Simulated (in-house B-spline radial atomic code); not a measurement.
# LC-wPBE excitations of Fl III (Fl2+)

Method: LC-wPBE. Computed with an all-electron radial atomic-structure program (B-spline basis): linear response of the closed shell [Rn] 5f14 6d10 7s2 with the functional's adiabatic kernel; scalar-relativistic (spin-free one-electron X2C), finite nucleus, no spin-orbit coupling, no double excitations, S, P, D and F terms only; shells from n = 5 respond. Only terms of natural parity with L up to 3 were computed.

The configuration is carried over from the isoelectronic series.

Spin-orbit coupling is strong here, so these LS terms don't match observed levels.

Command:
```bash
python run_td.py task.json out
```
Settings (radii: box in bohr, nucleus in fm):
```
Z                        114
electrons                112
configuration            [Rn] 5f14 6d10 7s2
hamiltonian              x2c
method                   lc_wpbe
box_radius               29.48
rms_radius               6.10357
intervals                72
```

Run time, properties included: 3.7 s on 1 thread of AMD EPYC 9R45 96-Core Processor (Zen 5) (shared host).

The lowest states, in the order of their Tamm-Dancoff energies; the method's threshold (minus the highest occupied level) is 34.10 eV. Labels give the largest channel, * marks a mixed state, and oscillator strengths are full-response dipole values. Semilocal kernels can invert the small singlet-triplet splittings of Rydberg terms. Energies in eV:

| state | full response | Tamm-Dancoff | oscillator strength |
| --- | --- | --- | --- |
| 7s → 7p 3P | 12.652 | 12.809 | - |
| 7s → 7p 1P | 14.484 | 14.604 | 0.712 |
| 6d → 7p 3P | 15.701 | 15.751 | - |
| 6d → 7p 3F | ? | ? | - |
| 6d → 7p 1F | 16.277 | 16.285 | - |
| 6d → 7p 1P | 17.533 | 17.751 | 1.88 |
| 7s → 8s 3S | 20.842 | 20.845 | - |
| 7s → 8s 1S | 21.257 | 21.280 | - |
| 7s → 7d 3D | 23.029 | 23.034 | - |
| 7s → 7d 1D | 23.184 | 23.186 | - |
| 6d → 8s 3D | 23.879 | 23.881 | - |
| 6d → 8s 1D | 24.023 | 24.031 | - |
| 7s → 8p 3P | 24.259 | 24.269 | - |
| 7s → 8p 1P | 24.503 | 24.526 | 0.0139 |
| 6d → 7d 3S | 25.778 | 25.789 | - |
| 7s → 6f 3F | 25.878 | 25.892 | - |
| 7s → 6f 1F | ? | ? | - |
| 6d → 7d 3D | 26.120 | 26.123 | - |
| 6d → 7d 1D | 26.264 | 26.272 | - |
| 7s → 9s 1S* | 26.659 | 26.668 | - |
| 7s → 9s 3S | 26.699 | 26.700 | - |
| 6d → 8p 3P | 27.261 | 27.272 | - |

**Question.** Where does 7s → 6f 1F lie?

**Answer.** At 26.087 eV in full response, 26.091 eV in Tamm-Dancoff.

**Question.** Where does 6d → 7p 3F lie?

**Answer.** At 15.737 eV in full response, 15.801 eV in Tamm-Dancoff.

**Question.** How large is the singlet-triplet splitting of 7s → 7p (P terms) in Tamm-Dancoff?

**Answer.** 1.8 eV, from the unrounded values.

**Question.** What polarisabilities and dispersion coefficient does the method give?

**Answer.** Dipole 12.78 bohr³, quadrupole 37.44 bohr⁵, C6 118.1 hartree·bohr⁶ for two such species.
